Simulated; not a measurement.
Compare A (`O=C(O)C[SiH3]`) with its isomer B (`C=C[SiH](O)O`).

Isolated molecules relaxed with PBE0-D4/def2-TZVP; ΔE leaves out vibrations. CCSD(T)/CBS adds triple-zeta CCSD(T) − MP2 to the extrapolated MP2 energy (def2 sets, frozen cores). DFT in def2-TZVPP. B3LYP here is the variant with VWN-RPA as its local correlation; programs differ in this. Each species was taken in one conformer, which may not be the lowest.

(1) Which isomer does CCSD(T)/CBS put lower? Give the gap. (Best estimate.)

(2) Give E(B) − E(A) in kJ/mol with B3LYP-D4, ωB97M-V, r2SCAN-D4, HF/def2-TZVPP, PBE0-D4, CCSD(T)/def2-TZVPP, PBE-D4. (Estimate.)

Largest T1 diagnostic: 0.014.

Answers

(1) The program gave: B, by 208.5 kJ/mol.

(2) The calculation gave: B3LYP-D4 -190.1, ωB97M-V -190.3, r2SCAN-D4 -181.6, HF/def2-TZVPP -199.1, PBE0-D4 -173.7, CCSD(T)/def2-TZVPP -197.2, PBE-D4 -162.7. None reverses the order clearly.

From PBE to PBE0 (25 % exact exchange), in def2-TZVPP and without D4, E(B) − E(A) moves by −11.1 kJ/mol.

Wall-clock times of runs on species here (11 atoms): PBE-D4/def2-TZVPP single point (2 runs), 1.7 to 2.1 s each; PBE0-D4/def2-TZVP vibrational analysis, 2.1 min. They ran on 4 threads of Arm Neoverse V2 or Intel Xeon Platinum 8581C. The hosts were shared with other jobs. The program was a development build.
